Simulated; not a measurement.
Reactions of C2H6O2Sn, SMILES `OC(O)=[CH][SnH3]`.

Program: an electronic-structure code. Geometries: PBE0-D4/def2-TZVP. ΔE: electronic, gas phase. CBS: MP2 limit from def2 TZ/QZ plus the TZ coupled-cluster correction, frozen cores. This one scheme is used for every species. DFT in def2-TZVPP. Elements past krypton have def2 core potentials. For Br, Ga, Sn outer-core shells are correlated without core-valence functions, which leaves a few kJ/mol of doubt a bond. Scalar relativity is left out up to krypton. One conformer a species, not always the lowest.

```tsv
reaction	CCSD(T)/CBS(def2) (kJ/mol)
`OC(O)=[CH][SnH3]` + HBr → `[Br][SnH3]` + `C=C(O)O`	?
`OC(O)=[CH][SnH3]` + `[Cl][GaH2]` → `[GaH2][SnH3]` + `OC(O)=CCl`	?
`OC(O)=[CH][SnH3]` + H₂S → `[SH][SnH3]` + `C=C(O)O`	-61
`OC(O)=[CH][SnH3]` + `CO[SiH2]Cl` → `Cl[SiH2][O][SnH3]` + `CC=C(O)O`	-101
`OC(O)=[CH][SnH3]` + `CC(F)CF` → `FC[CH](F)[SnH3]` + `CC=C(O)O`	51
`OC(O)=[CH][SnH3]` + `CCN` → `CC[NH][SnH3]` + `C=C(O)O`	6
`OC(O)=[CH][SnH3]` + CH₃SH → `C[S][SnH3]` + `C=C(O)O`	-59
`OC(O)=[CH][SnH3]` + `C=O` → `O=[CH][SnH3]` + `C=C(O)O`	28
```

Task: Fill in the missing values. (Estimate.)

Result: The calculation gave: `OC(O)=[CH][SnH3]` + HBr → `[Br][SnH3]` + `C=C(O)O`: -108.1 kJ/mol; `OC(O)=[CH][SnH3]` + `[Cl][GaH2]` → `[GaH2][SnH3]` + `OC(O)=CCl`: +136.5 kJ/mol.

Largest T1 diagnostic: 0.016, for `O=[CH][SnH3]`.

Wall times of runs on species here (2 to 13 atoms): PBE0-D4/def2-TZVPP single point (20 runs), 0.25 to 5.5 s each; CCSD(T)/def2-TZVPP single point (20 runs), 0.3 s to 5.7 min each. They ran on 2 to 4 threads of various AMD EPYC, Arm Neoverse and Intel Xeon processors (where recorded). Some hosts were shared with other jobs. The program was a development build.
